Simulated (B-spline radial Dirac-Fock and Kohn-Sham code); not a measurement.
Method: Dirac-Fock (average of configuration) total-energy differences with a finite nucleus, the Breit interaction including its frequency dependence, and self-energy and vacuum-polarisation corrections. Computed with a B-spline atomic structure program. Free neutral atoms.

**Question.** Order these X-ray lines by photon energy, lowest first.
A. Tl Lβ2
B. Tc Kβ2'
C. Pu Lα2
D. Cf Lβ1
E. Th Lα2
F. Ac Lβ2

**Answer.** A (12267.3 eV), E (12807.1 eV), C (14082.2 eV), F (15224.9 eV), D (20621.8 eV), B (21004.0 eV).
